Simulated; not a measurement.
Reactions of C2H3NO (`N=CC=O`).

Program: an electronic-structure code. Geometries: PBE0-D4/def2-TZVP. ΔE: electronic, gas phase. CCSD(T)/CBS is the MP2 limit (def2-TZVPP, def2-QZVPP) plus CCSD(T) − MP2 in def2-TZVPP, frozen cores. This one scheme is used for every species, atoms too. DFT in def2-TZVPP. B3LYP here is the variant with VWN-RPA as its local correlation; programs differ in this. Open shells (•) are unrestricted, without spin–orbit coupling. Spin–orbit coupling would lower the free atoms: a little for C, O. Bonds to Br are less sure, by a few kJ/mol each and by 10 to 20 or more in all where they break to atoms, as the def2 sets lack core-valence functions. Scalar relativity is left out up to krypton. One conformer a species, not always the lowest.

| reaction | ωB97M-V (eV) | r2SCAN-D4 (eV) | B3LYP-D4 (eV) | MP2/CBS(def2) (eV) |
| --- | --- | --- | --- | --- |
| `N=CC=O` + `NBO` → `N=COBN` + `C=O` | 0.12 | 0.11 | 0.08 | 0.16 |
| `N=CC=O` + `CNC=O` → `CN(C=N)C=O` + `C=O` | -0.01 | -0.05 | -0.04 | -0.07 |
| `N=CC=O` → `C1=NCO1` | 0.58 | 0.56 | 0.74 | 0.54 |
| `N=CC=O` + `CCBr` → `O=CCCBr` + `C=N` | 0.14 | 0.18 | 0.16 | 0.12 |
| `N=CC=O` → `OC1=NC1` | 0.89 | 0.83 | 1.00 | 0.80 |
| `N=CC=O` → `OC1=CN1` | 2.57 | 2.52 | 2.67 | 2.49 |
| `N=CC=O` + `SS` → `O=CSS` + `C=N` | -0.14 | -0.27 | -0.22 | -0.21 |
| `N=CC=O` → 2 C• + 3 H• + N• + O• | 30.46 | 30.33 | 30.46 | 31.11 |

Problem. Give the CCSD(T)/CBS values in the same order. (Estimate.)

Solution. The calculation gave: 0.16, -0.02, 0.62, 0.13, 0.95, 2.60, -0.14, 30.26 eV.

Largest T1 diagnostic: 0.017, for `O=CSS`.

Wall-clock times of runs on species here (4 to 12 atoms): PBE0-D4/def2-TZVPP single point (14 runs), 0.35 to 11 s each on 2 to 4 threads; B97M-V/def2-TZVPP single point (12 runs), 1.1 to 13 s each on 2 threads; MP2/def2-QZVPP single point (10 runs), 9.5 to 31 s each on 2 to 4 threads; PBE0-D4/def2-TZVP vibrational analysis (12 runs), 4 s to 3 min each on 2 threads. They ran on various AMD EPYC and Arm Neoverse processors (where recorded). Some hosts were shared, so the times are rough. The program was a development build.
